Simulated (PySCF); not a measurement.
An unknown is described by computed data only.

Formula: C3H2F3NO.

* UV, strongest line: among the 8 lowest singlet transitions: S8 at 9.72 eV (128 nm, f = 0.036) [TDDFT CAM-B3LYP/def2-SVPD]
* UV, first state: lowest singlet excitation: 7.35 eV (169 nm, f = 0.001) [TDDFT CAM-B3LYP/def2-SVPD]
* Rotational structure: rotational constants A, B, C: 4.169, 1.450, 1.339 GHz [GFN2-xTB]
* Polarisability: 46.0 au [CAM-B3LYP/def2-SVPD]
* Dipole: 3.53 D [CAM-B3LYP/def2-SVPD]
* XPS: C1s 293.2, C1s 295.1, C1s 300.4, N1s 406.1, O1s 541.3, F1s 694.6 (×3) eV [ΔSCF SCAN, pcX-2 on the ionised atom, pcseg-1 elsewhere, spin-free X2C]
* Triplet: lowest triplet excitation (Tamm–Dancoff): 6.29 eV [TDA CAM-B3LYP/def2-SVPD]

The electronic properties come from PySCF, for the isolated species, density fitting. Levels stand in brackets. Geometry: GFN2-xTB, one conformer, isolated molecule.

Question: Propose a structure and show how it fits.

Answer: Numbering: `[N:1]#[C:2][CH2:3][O:4][C:5]([F:6])([F:7])[F:8]`. Its formula, C3H2F3NO, gives 2 degrees of unsaturation: 0 rings and 2 π bonds in the structure found. The core levels belong to: C1s 293.2 eV, nitrile carbon [C2]; C1s 295.1 eV, sp3 carbon bound to oxygen [C3]; C1s 300.4 eV, CF3 carbon [C5]; N1s 406.1 eV, nitrile nitrogen [N1]; O1s 541.3 eV, ether oxygen [O4]; F1s 694.6 eV, fluorine of a CF3 group [F6/F7/F8]. One atom of each topological class was ionised and stands for its class. The optimised geometry has point group C1 and is an asymmetric top. Structure: `N#CCOC(F)(F)F`. Computed isomers that give other values at the same levels: `NC(=O)C(F)=C(F)F` (rotational constant A: 3.356 GHz; this holds for the one conformer computed). The assignments are read from this structure; whether some other isomer fits the data as well wasn't checked.

Shape of the structure used: `[N:1]#[C:2][CH2:3][O:4][C:5]([F:6])([F:7])[F:8]`: C2–C3–O4–C5 -71°, C3–O4–C5–F6 -54°.

Run times: 3 timed runs behind this (inputs of 10 atoms) took 28 to 52 s of wall time each, on one thread of Arm Neoverse V1 (where recorded). For example: TDDFT B3LYP/def2-SVPD, 28 s; TDDFT CAM-B3LYP/def2-SVPD, 36 s. This isn't a like-for-like benchmark. Some hosts were shared with other jobs.
